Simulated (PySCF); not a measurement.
The aim was a calculation of C$_{2}$H$_{6}$AlCl (SMILES [CH3][Al]([CH3])[Cl]), singlet, geometry from GFN2-xTB (such geometries of metal compounds can be far from the true shape) with LC-WPBE/6-31G, TDA run with PySCF.

Here is a job for PySCF.
```python
from pyscf import gto, scf, dft, tdscf

mol = gto.Mole()
mol.atom = '''
    Al    0.194547   -0.223448    0.204521
    C     2.047507   -0.632588   -0.406345
    H     2.560219   -1.364193    0.220964
    H     2.671018    0.267573   -0.425376
    H     2.053420   -1.021674   -1.430175
    C    -0.674599   -0.935925    1.851037
    H    -1.581239   -1.502076    1.611980
    H    -0.994730   -0.126506    2.515820
    H    -0.027820   -1.594739    2.433575
    Cl   -0.908672    1.038678   -0.956101
'''
mol.basis = '6-31g'
mol.charge = 0
mol.spin = 0
mol.verbose = 4
mol.build()

mf = dft.RKS(mol)
mf.xc = 'lc_wpbe'
mf.kernel()
td = mf.TDDFT_TDA()
td.nstates = 5
td.kernel()
td.analyze()
```

It wrote (shortened):

```
SCF max_cycles = 50
direct_scf = True
direct_scf_tol = 1e-13
XC library pyscf.dft.libxc version 7.1.2
    S. Lehtola, C. Steigemann, M. J. T. Oliveira, and M. A. L. Marques,  SoftwareX 7, 1–5 (2018)
XC functionals = lc_wpbe
    O. A. Vydrov and G. E. Scuseria,  J. Chem. Phys. 125, 234109 (2006)
radial grids:
    Treutler-Ahlrichs [JCP 102, 346 (1995); DOI:10.1063/1.469408] (M4) radial grids

becke partition: Becke, JCP 88, 2547 (1988); DOI:10.1063/1.454033
pruning grids: <function nwchem_prune>
grids dens level: 3
symmetrized grids: False
atomic radii adjust function: <function treutler_atomic_radii_adjust>
small_rho_cutoff = 0
Set gradient conv threshold to 3.16228e-05
Initial guess from minao.
tot grids = 125144
init E= -782.274046164453
  HOMO = -0.318377312901817  LUMO = 0.00271431381556807  gap/eV = 8.73735
cycle= 1 E= -782.146875179788  delta_E= 0.127  |g|= 0.323  |ddm|= 2.52
  HOMO = -0.364398799703347  LUMO = 0.0330365877150234  gap/eV = 10.81477
cycle= 2 E= -782.177468619599  delta_E= -0.0306  |g|= 0.162  |ddm|= 0.672
  HOMO = -0.393575310402618  LUMO = 0.0374643303503639  gap/eV = 11.72919
cycle= 3 E= -782.184946442818  delta_E= -0.00748  |g|= 0.0242  |ddm|= 0.195
  HOMO = -0.387129142139472  LUMO = 0.0428040211093814  gap/eV = 11.69908
cycle= 4 E= -782.185215997179  delta_E= -0.00027  |g|= 0.008  |ddm|= 0.0514
  HOMO = -0.388213337177575  LUMO = 0.0422365304374663  gap/eV = 11.71314
cycle= 5 E= -782.185238359847  delta_E= -2.24e-05  |g|= 0.00153  |ddm|= 0.013
  HOMO = -0.388417599673024  LUMO = 0.0420055748400967  gap/eV = 11.71241
cycle= 6 E= -782.185239793309  delta_E= -1.43e-06  |g|= 0.000173  |ddm|= 0.00478
  HOMO = -0.388409071634695  LUMO = 0.0420472063923631  gap/eV = 11.71331
cycle= 7 E= -782.185239808644  delta_E= -1.53e-08  |g|= 2.88e-05  |ddm|= 0.000634
  HOMO = -0.388413266633106  LUMO = 0.0420456612387674  gap/eV = 11.71338
cycle= 8 E= -782.185239809402  delta_E= -7.57e-10  |g|= 4.88e-06  |ddm|= 0.000122
  HOMO = -0.388412803310994  LUMO = 0.0420461284742897  gap/eV = 11.71338
Extra cycle  E= -782.185239809424  delta_E= -2.22e-11  |g|= 1.69e-06  |ddm|= 1.63e-05
converged SCF energy = -782.185239809424
Traceback (most recent call last):
  File "input.py", line 25, in <module>
  File "site-packages/pyscf/scf/hf.py", line 1813, in __getattr__
AttributeError: 'RKS' object has no attribute 'TDDFT_TDA'
```

What went wrong, and how is it mended?

The class name is misspelt. The run stops with an error: `AttributeError: 'RKS' object has no attribute 'TDDFT_TDA'`. Mend: TDA.
```diff
 mf.kernel()
-td = mf.TDDFT_TDA()
+td = mf.TDA()
 td.nstates = 5
```
The mended run converges to -782.18524 Eh.
